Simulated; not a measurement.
Polarisabilities and homonuclear dispersion coefficients (atomic units). Calculated with a radial shooting solver on a logarithmic mesh with Libxc functionals: non-relativistic Kohn-Sham, LB94 model potential, spin-polarised, spherical densities, point nucleus; open shells are filled with parallel spins first (spin-orbit coupling, left out, can overturn this in heavy ions). Response by self-consistent Sternheimer equations with the Hartree and adiabatic LDA kernel. For heavy and open-shell atoms this level of theory can miss by tens of per cent. "Uncoupled" leaves out the induced potential. Quadrupole and octupole values are given only where no p, d or f shell is open.

species      configuration  alpha1 (bohr^3)  alpha1, uncoupled     C6  recommended alpha1
Pa+           [Rn] 5f2 7s2            115.0              226.8   1613                   -
Rf       [Rn] 5f14 6d2 7s2            118.5              237.6   1694          112 +/- 10
At+               [Hg] 6p4            24.99              42.68  251.3                   -
Md           [Rn] 5f13 7s2            166.1              308.5   2556          109 +/- 20

Recommended values: Schwerdtfeger and Nagle, table of static dipole polarisabilities (2023 update), measured or computed.

Beside tabulated values, note that relativity, absent from the non-relativistic runs, is large for the heavy elements.

Cost: 4 timed runs behind this took 2.2 to 2.9 s of wall time each, on one thread (processor not recorded).
